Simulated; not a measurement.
`FC[SiH2][ZnH]` + `FC(F)(F)Cl` → `Cl[SiH2][ZnH]` + `FCC(F)(F)F` at 298.15 K and 1 bar (formal exchange of groups at the Si–C bond).

Program: an electronic-structure code. Geometries: PBE0-D4/def2-TZVP. ΔE: electronic, gas phase. CCSD(T)/CBS adds triple-zeta CCSD(T) − MP2 to the extrapolated MP2 energy (def2 sets, frozen cores). Scalar relativity is left out up to krypton. One conformer a species, not always the lowest.

| species | CCSD(T)/CBS energy (Eh) | H − E (kJ/mol) | S (J/(mol·K)) |
| --- | --- | --- | --- |
| `FC[SiH2][ZnH]` | -2208.27836 | 159.0 | 349.0 |
| `FC(F)(F)Cl` | -797.19793 | 53.8 | 285.2 |
| `Cl[SiH2][ZnH]` | -2529.06736 | 81.5 | 320.5 |
| `FCC(F)(F)F` | -476.47126 | 136.6 | 316.0 |

H − E and S are ideal-gas, rigid-rotor, harmonic terms from PBE0-D4/def2-TZVP, for one conformer and one mirror image of each species. 1 Eh = 2625.50 kJ/mol, R = 8.31446 J/(mol·K).

Q: By hand: ΔE, ΔH, ΔS and ΔG.

A: ΔE = (-2529.06736) + (-476.47126) − (-2208.27836) − (-797.19793) = -0.06233 Eh = -163.6 kJ/mol. Δ(H − E) = 81.5 + 136.6 − 159.0 − 53.8 = 5.3, so ΔH = -158.3 kJ/mol. ΔS = 320.5 + 316.0 − 349.0 − 285.2 = 2.3 J/(mol·K). ΔG = -158.3 − 298.15 × (2.3)/1000 = -159.0 kJ/mol.

Q: By hand: the equilibrium constant, and the temperature at which ΔG would vanish if ΔH and ΔS stayed fixed.

A: log₁₀ K = −ΔG/(RT ln 10) = 27.9. ΔH and −TΔS have one sign here, so there is no such temperature.

The number of gas molecules stays the same, so ΔS is small and ΔH decides. A doubt of 5 kJ/mol in ΔE shifts log₁₀ K by 0.9 here. Other conformers and mirror images would add mixing entropy, several J/(mol·K) or more a flexible species. Modes under 60 cm⁻¹, often nearly free rotors, make the harmonic entropy too high. These are equilibria of isolated gas molecules and say nothing of rates. Largest T1 diagnostic: 0.014 (customary marks: 0.02 for closed shells, 0.045 for open ones).

ΔS is within the doubt of such terms, so its sign, and with it that verdict, could turn.

Wall times of runs on species here (5 to 9 atoms): PBE0-D4/def2-TZVP relaxation (4 runs), 11 to 22 s each; PBE0-D4/def2-TZVP vibrational analysis (4 runs), 26 to 88 s each. They ran on 2 to 4 threads of AMD EPYC 7B13 or Arm Neoverse V2 (where recorded). Some hosts were shared with other jobs. The program was a development build.
